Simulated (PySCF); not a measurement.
This triplet is an excited state, 5.06 eV above the relaxed singlet at the level composite: frozen-core CCSD(T) with HF/cc-pVQZ and the correlation energy extrapolated as X^-3 from cc-pVTZ and cc-pVQZ, plus CCSDT(Q) minus CCSD(T) in cc-pVDZ.

Cartesian coordinates (Å):
```xyz
3

B     -0.0640     0.5026     0.0000
O      1.0661    -0.2214     0.0000
H     -1.0021    -0.2812     0.0000
```
Charge 0, spin multiplicity 3.

Problem. What total energy, highest occupied spin orbital and dipole moment does PBE-D3(BJ)/def2-TZVP // B3LYP-D3(BJ)/def2-TZVP run with PySCF give?

Solution. 
| Property | Result |
|---|---|
| total energy | -100.4534 Ha |
| highest occupied spin orbital | -5.26 eV |
| dipole moment | 0.87 D |
